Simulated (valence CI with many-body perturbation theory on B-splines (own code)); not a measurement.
## Cf17+: calculated level list

Calculated by relativistic CI+MBPT: three valence electrons over a frozen Dirac-Fock core [Xe] 4f14 5d10, a basis of 7 s, 7 p, 7 d, 7 f, 4 g, 2 h functions for each j, with the one-electron correlation potential Σ1 (screened to all orders), the two-electron term Σ2, the three-electron term Σ3, Breit, model QED; selected single and double excitations, second order for the rest, scaled by the run's own slope (own B-spline code, finite nucleus).

No measured levels were compared; by estimate terms of the open shell hold to a few per cent of their energy, and close levels can change places; configurations with another count of f electrons can be misplaced by thousands of cm⁻¹.

Levels 91 to 135 of 191, with energies above the lowest level, (5f5/2 6s^2) J=5/2. "Leading %" is the weight of the configuration and term that name the level; weights of strongly mixed levels are sums over their largest components and can fall short. In the jj column 3d3/2^4 stands for four electrons in 3d with j = 3/2.

```tsv
No.	Configuration	Term	J	E (eV)	Leading %	Second component	Leading jj
91	5f6s6p	²D	3/2	60.246	95		5f5/2 6s 6p3/2 (66 %)
92	5f²6p	⁴D°	3/2	60.294	29	19 % 5f²6p ²P°	5f5/2 5f7/2 6p1/2 (78 %)
93	5f³	⁴D°	5/2	60.332	34	13 % 5f³ ²F°	5f5/2 5f7/2^2 (48 %)
94	5f³	²I°	13/2	60.508	43	20 % 5f²6p ²K°	5f5/2 5f7/2^2 (56 %)
95	5f²6p	⁴P°	1/2	60.512	41	30 % 5f²6p ²S°	5f5/2 5f7/2 6p1/2 (52 %)
96	5f³	²D°	3/2	60.606	48	24 % 5f³ ⁴D°	5f5/2 5f7/2^2 (75 %)
97	5f³	²G°	9/2	60.754	30	30 % 5f³ ²H°	5f7/2^3 (38 %)
98	5f³	²L°	17/2	60.757	100		5f5/2 5f7/2^2 (100 %)
99	5f6s6p	²F	7/2	60.918	63	21 % 5f6s6p ²G	5f7/2 6s 6p3/2 (95 %)
100	5f²6p	⁴D°	1/2	60.924	45	19 % 5f³ ⁴D°	5f5/2 5f7/2 6p1/2 (45 %)
101	5f³	²K°	15/2	60.961	53	37 % 5f³ ²L°	5f7/2^3 (64 %)
102	5f²6p	²F°	5/2	61.094	17	12 % 5f²6p ⁴D°	5f5/2 5f7/2 6p1/2 (56 %)
103	5f²6p	⁴D°	7/2	61.441	31	16 % 5f²6p ²F°	5f7/2^2 6p1/2 (83 %)
104	5f6s6p	²G	9/2	61.544	83	11 % 5f6s6p ⁴G	5f7/2 6s 6p3/2 (98 %)
105	5f³	²D°	3/2	62.031	50	19 % 5f³ ²P°	5f7/2^3 (70 %)
106	5f³	²F°	5/2	62.066	34	14 % 5f³ ²D°	5f5/2 5f7/2^2 (46 %)
107	5f³	²G°	9/2	62.273	28	18 % 5f²6p ²H°	5f7/2^2 6p1/2 (54 %)
108	5f³	²I°	11/2	62.274	29	26 % 5f³ ²H°	5f7/2^3 (43 %)
109	5f6s6p	²D	5/2	62.405	74	7 % 5f6s6p ⁴D	5f7/2 6s 6p3/2 (89 %)
110	6s6p²	²P	1/2	62.571	71	27 % 6s6p² ⁴P	6s 6p1/2 6p3/2 (97 %)
111	5f³	²G°	7/2	62.680	38	20 % 5f³ ⁴D°	5f5/2 5f7/2^2 (60 %)
112	6s6p²	²D	3/2	62.766	55	28 % 6s6p² ²P	6s 6p1/2 6p3/2 (84 %)
113	5f³	²H°	11/2	62.788	36	27 % 5f²6p ²H°	5f5/2 5f7/2 6p1/2 (39 %)
114	5f²6p	⁴D°	3/2	62.917	32	16 % 5f³ ²P°	5f5/2 5f7/2 6p1/2 (73 %)
115	5f²6p	²K°	13/2	62.988	36	27 % 5f²6p ²I°	5f7/2^2 6p1/2 (62 %)
116	5f³	²F°	7/2	63.085	82	6 % 5f³ ²G°	5f5/2 5f7/2^2 (37 %)
117	5f³	²D°	5/2	63.371	41	15 % 5f³ ²F°	5f7/2^3 (58 %)
118	5f³	²G°	9/2	63.605	72	8 % 5f³ ²H°	5f5/2 5f7/2^2 (66 %)
119	5f²6p	²P°	3/2	63.976	24	23 % 5f²6p ⁴P°	5f7/2^2 6p1/2 (80 %)
120	5f³	²G°	7/2	64.630	45	13 % 5f6p² ²F°	5f7/2 6p1/2^2 (44 %)
121	5f²6p	²F°	5/2	64.687	21	18 % 5f²6p ⁴D°	5f7/2^2 6p1/2 (63 %)
122	5f³	²F°	5/2	67.860	95		5f5/2 5f7/2^2 (78 %)
123	5f³	²F°	7/2	68.186	74	5 % 5f³ ²G°	5f7/2^3 (46 %)
124	5f²6p	²P°	1/2	68.325	84	9 % 5f²6p ⁴D°	5f7/2^2 6p1/2 (86 %)
125	6s²6d	²D	3/2	77.719	93		6s^2 6d3/2 (93 %)
126	5f²6p	⁴H°	7/2	81.436	35	24 % 5f²6p ²G°	5f5/2^2 6p3/2 (97 %)
127	6s²6d	²D	5/2	81.454	79	16 % 6s6p² ⁴P	6s^2 6d5/2 (79 %)
128	5f²6p	⁴H°	9/2	81.631	34	29 % 5f²6p ²H°	5f5/2^2 6p3/2 (92 %)
129	5f²6p	⁴D°	1/2	82.625	66	23 % 5f²6p ²P°	5f5/2^2 6p3/2 (89 %)
130	5f²6p	⁴I°	11/2	82.657	34	22 % 5f²6p ⁴H°	5f5/2^2 6p3/2 (80 %)
131	5f²6p	⁴G°	5/2	82.716	68	16 % 5f²6p ²F°	5f5/2^2 6p3/2 (95 %)
132	5f²6p	⁴F°	3/2	82.736	37	22 % 5f²6p ⁴D°	5f5/2^2 6p3/2 (86 %)
133	5f²6p	²F°	7/2	83.435	19	15 % 5f²6p ²G°	5f5/2^2 6p3/2 (65 %)
134	5f²6p	⁴F°	5/2	83.693	44	13 % 5f²6p ⁴D°	5f5/2^2 6p3/2 (66 %)
135	5f²6p	⁴G°	9/2	83.855	36	29 % 5f²6p ²H°	5f5/2 5f7/2 6p3/2 (95 %)
```

Where two levels of one J and parity lie close, their mixing, g and order are uncertain.

Time and hardware: the calculation behind this took 95 s of wall time on one thread of Intel Xeon at 2.3 GHz. The host was shared with other jobs, which can slow a run.
